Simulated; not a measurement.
Calculated with an electronic-structure code (gas phase, PBE0-D4/def2-TZVP geometries, no zero-point term in ΔE). CCSD(T)/CBS adds triple-zeta CCSD(T) − MP2 to the extrapolated MP2 energy (def2 sets, frozen cores). This one scheme is used for every species. Double bonds are as drawn, so ΔE can hold a change between cis and trans. DFT in def2-TZVPP. One conformer a species, not always the lowest.

Reaction (substitution at a C–Al bond): `F/[C]([AlH2])=C\[SiH3]` + NH₃ → `N/C(F)=C/[SiH3]` + `[AlH3]`

```tsv
level	ΔE (eV)
PBE-D4	0.25
ωB97M-V	0.28
PBE	0.25
PBE0	0.20
MP2/def2-TZVPP	0.32
SCS-MP2/def2-TZVPP	0.32
CCSD/def2-TZVPP	0.32
MP2/def2-QZVPP	0.35
```

Task: What does CCSD(T)/CBS give? (An estimate is asked.)

Result: the program gave: +0.39 eV. The listed levels differ from it by -0.14, -0.11, -0.14, -0.19, -0.07, -0.07, -0.07, -0.04 eV.

Largest T1 diagnostic among the species: 0.013.

From PBE to PBE0 (25 % exact exchange), in def2-TZVPP and without D4, ΔE moves by −0.05 eV. In def2-TZVPP, CCSD(T) changes the Hartree–Fock value by +0.18 eV (the triples alone add +0.02 eV) and MP2 changes it by +0.16 eV.

CCSD(T)/CBS has its own doubt, a few kJ/mol and more with outer-core shells, so smaller differences from it don't rank the levels.

Wall times of runs on species here (4 to 11 atoms): B97M-V/def2-TZVPP single point (2 runs), 1 to 1.2 s each on 2 threads; CCSD(T)/def2-TZVPP single point (4 runs), 0.85 s to 2.8 min each on 2 to 4 threads. They ran on AMD EPYC 7R13 or Arm Neoverse V1 (where recorded). Some hosts were shared with other jobs. The program was a development build.
